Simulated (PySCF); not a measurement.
PySCF input (M06-2X/def2-TZVPD):

```python
from pyscf import gto, scf, dft

mol = gto.M(
    atom='''
    Al    0.00000000    0.00000000    0.00000000
    I    -0.00000000   -0.00000000   -2.36949799
    I     0.00000000    0.00000000    2.36949799
    ''',
    basis='def2-tzvpd',
    ecp='def2-tzvp',
    charge=1,
    spin=0,
    verbose=4,
)

mf = dft.RKS(mol, xc='m062x').density_fit(auxbasis='def2-universal-jkfit')
mf.grids.level = 4
mf.conv_tol = 1e-9
mf.max_cycle = 100
mf.max_memory = 1500
mf.kernel()
if not mf.converged:
    mf = mf.newton()
    mf.kernel(mf.make_rdm1())
mf.analyze()
```

Output:

```
ECP def2-tzvp not found for  Al
PySCF version 2.14.0

[INPUT] verbose = 4
[INPUT] num. atoms = 3
[INPUT] num. electrons = 62
[INPUT] charge = 1
[INPUT] spin (= nelec alpha-beta = 2S) = 0
[INPUT] symmetry False subgroup None
[INPUT] Mole.unit = angstrom
[INPUT] Symbol           X                Y                Z      unit          X                Y                Z       unit  Magmom
[INPUT]  1 Al     0.000000000000   0.000000000000   0.000000000000 AA    0.000000000000   0.000000000000   0.000000000000 Bohr   0.0
[INPUT]  2 I      0.000000000000   0.000000000000  -2.369497990000 AA    0.000000000000   0.000000000000  -4.477702253807 Bohr   0.0
[INPUT]  3 I      0.000000000000   0.000000000000   2.369497990000 AA    0.000000000000   0.000000000000   4.477702253807 Bohr   0.0

nuclear repulsion = 214.953997707548
number of shells = 53
number of NR pGTOs = 277
number of NR cGTOs = 161
basis = def2-tzvpd
ecp = def2-tzvp

******** <class 'pyscf.df.df_jk.DFRKS'> ********
method = DFRKS
initial guess = minao
damping factor = 0
level_shift factor = 0
DIIS = <class 'pyscf.scf.diis.CDIIS'>
diis_start_cycle = 1
diis_space = 8
diis_damp = 0
SCF conv_tol = 1e-09
SCF conv_tol_grad = None
SCF max_cycles = 100
direct_scf = False
XC library pyscf.dft.libxc version 7.1.2
    S. Lehtola, C. Steigemann, M. J. T. Oliveira, and M. A. L. Marques,  SoftwareX 7, 1–5 (2018)
XC functionals = m062x
    Y. Zhao and D. G. Truhlar,  Theor. Chem. Acc. 120, 215 (2008)
    Y. Zhao and D. G. Truhlar,  Theor. Chem. Acc. 120, 215 (2008)
radial grids:
    Treutler-Ahlrichs [JCP 102, 346 (1995); DOI:10.1063/1.469408] (M4) radial grids

becke partition: Becke, JCP 88, 2547 (1988); DOI:10.1063/1.454033
pruning grids: <function nwchem_prune>
grids dens level: 4
symmetrized grids: False
atomic radii adjust function: <function treutler_atomic_radii_adjust>
small_rho_cutoff = 0
Set gradient conv threshold to 3.16228e-05
Initial guess from minao.
tot grids = 91872
******** <class 'pyscf.df.df.DF'> ********
auxbasis = def2-universal-jkfit
init E= -752.889983543278
  HOMO = -1.28048041569571  LUMO = -0.867391576612917  gap/eV = 11.24072
cycle= 1 E= -834.664329727092  delta_E= -81.8  |g|= 4.33  |ddm|= 30.2
  HOMO = -0.309994933732352  LUMO = -0.212175928936975  gap/eV = 2.66179
cycle= 2 E= -834.016873868138  delta_E= 0.647  |g|= 4.33  |ddm|= 11.6
  HOMO = -0.484053219077634  LUMO = -0.170898084891928  gap/eV = 8.52139
[...]
cycle= 11 E= -837.501322829206  delta_E= -3.02e-10  |g|= 5.96e-06  |ddm|= 5.11e-05
  HOMO = -0.530762491182767  LUMO = -0.26982770238621  gap/eV = 7.10040
Extra cycle  E= -837.501322829209  delta_E= -2.73e-12  |g|= 5.99e-06  |ddm|= 1.95e-05
converged SCF energy = -837.501322829209
**** SCF Summaries ****
Total Energy =                        -837.501322829208789
Nuclear Repulsion Energy =             214.953997707548183
One-electron Energy =                -1788.753593346477373
Two-electron Energy =                  736.298272809720515
Two-electron Coulomb Energy =          799.039535763784897
DFT Exchange-Correlation Energy =      -62.741262954064425
HOMO-LUMO gap [eV] =                     7.100397263990258
**** MO energy ****
MO #1   energy= -57.1570769510566  occ= 2
MO #2   energy= -7.31385683962336  occ= 2
MO #3   energy= -7.31385649862415  occ= 2
MO #4   energy= -5.3053870756984   occ= 2
MO #5   energy= -5.30538687051919  occ= 2
MO #6   energy= -5.29758676175849  occ= 2
MO #7   energy= -5.29758676175827  occ= 2
MO #8   energy= -5.29758552696332  occ= 2
MO #9   energy= -5.29758552696325  occ= 2
MO #10  energy= -4.68277020015118  occ= 2
MO #11  energy= -3.18636485218365  occ= 2
MO #12  energy= -3.18636485218353  occ= 2
MO #13  energy= -3.18299706972943  occ= 2
MO #14  energy= -2.27391202816318  occ= 2
MO #15  energy= -2.27390899815117  occ= 2
MO #16  energy= -2.27054300855768  occ= 2
MO #17  energy= -2.27054300855768  occ= 2
MO #18  energy= -2.27052991684601  occ= 2
MO #19  energy= -2.27052991684592  occ= 2
MO #20  energy= -2.2635429265708   occ= 2
MO #21  energy= -2.26353847172165  occ= 2
MO #22  energy= -2.26353637076628  occ= 2
MO #23  energy= -2.26353191632526  occ= 2
MO #24  energy= -0.996600347037379 occ= 2
MO #25  energy= -0.988396721656915 occ= 2
MO #26  energy= -0.663946170853642 occ= 2
MO #27  energy= -0.588419556673982 occ= 2
MO #28  energy= -0.545183063295192 occ= 2
MO #29  energy= -0.545183063295018 occ= 2
MO #30  energy= -0.53076249118281  occ= 2
MO #31  energy= -0.530762491182767 occ= 2
MO #32  energy= -0.26982770238621  occ= 0
MO #33  energy= -0.230632184545915 occ= 0
MO #34  energy= -0.230632184545845 occ= 0
MO #35  energy= -0.129408077507878 occ= 0
MO #36  energy= -0.101672971783763 occ= 0
MO #37  energy= -0.0971897913809099 occ= 0
MO #38  energy= -0.097188569158565 occ= 0
MO #39  energy= -0.0919950423127234 occ= 0
MO #40  energy= -0.091995042312703 occ= 0
MO #41  energy= -0.0809212482348503 occ= 0
MO #42  energy= -0.0718425733288865 occ= 0
MO #43  energy= -0.0718425733287702 occ= 0
MO #44  energy= -0.0625568224844756 occ= 0
MO #45  energy= -0.0413826874581437 occ= 0
MO #46  energy= -0.0413826874581012 occ= 0
MO #47  energy= -0.0315403498497525 occ= 0
MO #48  energy= -0.031540097534826 occ= 0
MO #49  energy= -0.018322110541537 occ= 0
MO #50  energy= -0.0119251791259805 occ= 0
MO #51  energy= 0.0232982019999438 occ= 0
MO #52  energy= 0.0293511947820806 occ= 0
MO #53  energy= 0.0293521383782198 occ= 0
MO #54  energy= 0.0294822258445053 occ= 0
MO #55  energy= 0.0294822258446178 occ= 0
MO #56  energy= 0.0314276549482696 occ= 0
MO #57  energy= 0.0349258620694078 occ= 0
MO #58  energy= 0.0349258620696986 occ= 0
MO #59  energy= 0.0573618893016453 occ= 0
MO #60  energy= 0.0573655845195309 occ= 0
MO #61  energy= 0.0698169152014385 occ= 0
MO #62  energy= 0.0846125215830197 occ= 0
MO #63  energy= 0.0846125215831156 occ= 0
MO #64  energy= 0.114269013040864  occ= 0
MO #65  energy= 0.114269013040892  occ= 0
MO #66  energy= 0.119957501955711  occ= 0
MO #67  energy= 0.163856458899503  occ= 0
MO #68  energy= 0.187275627640226  occ= 0
MO #69  energy= 0.187275627640325  occ= 0
MO #70  energy= 0.21315610094027   occ= 0
MO #71  energy= 0.213158602600126  occ= 0
MO #72  energy= 0.234144053686052  occ= 0
MO #73  energy= 0.252719434703413  occ= 0
MO #74  energy= 0.252719434703526  occ= 0
MO #75  energy= 0.253760117914011  occ= 0
MO #76  energy= 0.258015734436965  occ= 0
MO #77  energy= 0.258017819939221  occ= 0
MO #78  energy= 0.268443019953477  occ= 0
MO #79  energy= 0.268443019953654  occ= 0
MO #80  energy= 0.32491871180092   occ= 0
MO #81  energy= 0.368104026372203  occ= 0
MO #82  energy= 0.369989001774112  occ= 0
MO #83  energy= 0.369989001774127  occ= 0
MO #84  energy= 0.405904774771142  occ= 0
MO #85  energy= 0.490259709897785  occ= 0
MO #86  energy= 0.490263369942855  occ= 0
MO #87  energy= 0.511091758343324  occ= 0
MO #88  energy= 0.511091758343534  occ= 0
MO #89  energy= 0.555145969945806  occ= 0
MO #90  energy= 0.583503207986999  occ= 0
MO #91  energy= 0.583510397545133  occ= 0
MO #92  energy= 0.600554483319654  occ= 0
MO #93  energy= 0.600554483319804  occ= 0
MO #94  energy= 0.605103171838554  occ= 0
MO #95  energy= 0.642283083682749  occ= 0
MO #96  energy= 0.642283083682933  occ= 0
MO #97  energy= 0.735158681760759  occ= 0
MO #98  energy= 0.735158681760854  occ= 0
MO #99  energy= 0.744906992915015  occ= 0
MO #100 energy= 0.744912036154711  occ= 0
MO #101 energy= 0.744932609574538  occ= 0
MO #102 energy= 0.74493260957471   occ= 0
MO #103 energy= 0.83178083463045   occ= 0
MO #104 energy= 0.839177908392938  occ= 0
MO #105 energy= 0.871833988790757  occ= 0
MO #106 energy= 0.871833988790918  occ= 0
MO #107 energy= 0.874521276239047  occ= 0
[...]
```
